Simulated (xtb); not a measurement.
CN, charge +1, singlet, at a GFN2-xTB geometry (a state made from the parent by changing its charge); xtb 6.7.1 with GFN2-xTB.

xtb was given this input:
```
$ xtb mol.xyz --gfn 2 --chrg 1 --json

# file mol.xyz
2

C     -0.00000000    -0.00000000    -0.59337256
N      0.00000000     0.00000000     0.50860505
```

What the program printed (banner, timings and long lists left out):

```
   ID    Z sym.   atoms
    1    6 C      1
    2    7 N      2

           -------------------------------------------------
          |                Calculation Setup                |
           -------------------------------------------------

           -------------------------------------------------
          |                 G F N 2 - x T B                 |
           -------------------------------------------------

          ...................................................
          :                      SETUP                      :
          :.................................................:
          :  # basis functions                   8          :
          :  # atomic orbitals                   8          :
          :  # shells                            4          :
          :  # electrons                         8          :
          :  max. iterations                   250          :
          :  Hamiltonian                  GFN2-xTB          :
          :  restarted?                      false          :
          :  GBSA solvation                  false          :
          :  PC potential                    false          :
          :  electronic temp.          300.0000000     K    :
          :  accuracy                    1.0000000          :
          :  -> integral cutoff          0.2500000E+02      :
          :  -> integral neglect         0.1000000E-07      :
          :  -> SCF convergence          0.1000000E-05 Eh   :
          :  -> wf. convergence          0.1000000E-03 e    :
          :  Broyden damping             0.4000000          :
          :  net charge                          1          :
          :  unpaired electrons                  0          :
          ...................................................

 iter      E             dE          RMSdq      gap      omega  full diag
   1     -3.8596552 -0.385966E+01  0.183E+01    4.09       0.0  T
   2     -3.4557989  0.403856E+00  0.201E+01    5.82       1.0  T
   3     -4.3736747 -0.917876E+00  0.704E+00    3.54       1.0  T
   4     -4.2800032  0.936715E-01  0.684E+00    3.18       1.0  T
   5     -4.3791960 -0.991928E-01  0.236E+00    3.37       1.0  T
   6     -4.3899643 -0.107683E-01  0.874E-01    3.32       1.0  T
   7     -4.3910822 -0.111790E-02  0.160E-01    3.29       1.0  T
   8     -4.3911384 -0.561787E-04  0.195E-02    3.28       3.6  T
   9     -4.3911385 -0.146576E-06  0.335E-03    3.28      21.1  T
  10     -4.3911385 -0.203671E-07  0.594E-04    3.28     119.0  T
  11     -4.3911385  0.292912E-10  0.195E-04    3.28     361.7  T

   *** convergence criteria satisfied after 11 iterations ***

         :::::::::::::::::::::::::::::::::::::::::::::::::::::
         ::                     SUMMARY                     ::
         :::::::::::::::::::::::::::::::::::::::::::::::::::::
         :: total energy              -4.254230796137 Eh    ::
         :: gradient norm              0.000095737614 Eh/a0 ::
         :: HOMO-LUMO gap              3.279305610453 eV    ::
         ::.................................................::
         :: SCC energy                -4.391138525981 Eh    ::
         :: -> isotropic ES            0.235197826856 Eh    ::
         :: -> anisotropic ES         -0.013788120173 Eh    ::
         :: -> anisotropic XC          0.017532236987 Eh    ::
         :: -> dispersion             -0.000201803205 Eh    ::
         :: repulsion energy           0.136907729843 Eh    ::
         :: add. restraining           0.000000000000 Eh    ::
         :: total charge               1.000000000000 e     ::
         :::::::::::::::::::::::::::::::::::::::::::::::::::::

           -------------------------------------------------
          |                Property Printout                |
           -------------------------------------------------

    * Orbital Energies and Occupations

         #    Occupation            Energy/Eh            Energy/eV
      -------------------------------------------------------------
         1        2.0000           -1.1165440             -30.3827
         2        2.0000           -0.9785493             -26.6277
         3        2.0000           -0.9785493             -26.6277
         4        2.0000           -0.9763705             -26.5684 (HOMO)
         5                         -0.8558582             -23.2891 (LUMO)
         6                         -0.6825372             -18.5728
         7                         -0.6825372             -18.5728
         8                          0.6544047              17.8073
      -------------------------------------------------------------
                  HL-Gap            0.1205123 Eh            3.2793 eV
             Fermi-level           -0.9161143 Eh          -24.9287 eV

     #   Z          covCN         q      C6AA      α(0)
     1   6 C        0.911     0.459    24.469     8.279
     2   7 N        0.911     0.541    13.563     5.327

 Mol. C6AA /au·bohr⁶  :         74.153011
 Mol. C8AA /au·bohr⁸  :       1919.293012
 Mol. α(0) /au        :         13.605167

Wiberg/Mayer (AO) data.
largest (>0.10) Wiberg bond orders for each atom

 ---------------------------------------------------------------------------
     #   Z sym  total        # sym  WBO       # sym  WBO       # sym  WBO
 ---------------------------------------------------------------------------
     1   6 C    3.712 --     2 N    3.712
     2   7 N    3.712 --     1 C    3.712
 ---------------------------------------------------------------------------

Topologies differ in total number of bonds
Writing topology from bond orders to xtbtopo.mol

molecular dipole:
                 x           y           z       tot (Debye)
 q only:        0.000       0.000       0.005
   full:       -0.000       0.000      -0.516       1.310
molecular quadrupole (traceless):
                xx          xy          yy          xz          yz          zz
 q only:       -0.538       0.000      -0.538       0.000       0.000       1.077
  q+dip:       -2.070       0.000      -2.070       0.000       0.000       4.140
   full:       -1.407       0.000      -1.407       0.000       0.000       2.814

           -------------------------------------------------
          | TOTAL ENERGY               -4.254230796137 Eh   |
          | GRADIENT NORM               0.000095737614 Eh/α |
          | HOMO-LUMO GAP               3.279305610453 eV   |
           -------------------------------------------------

normal termination of xtb
```
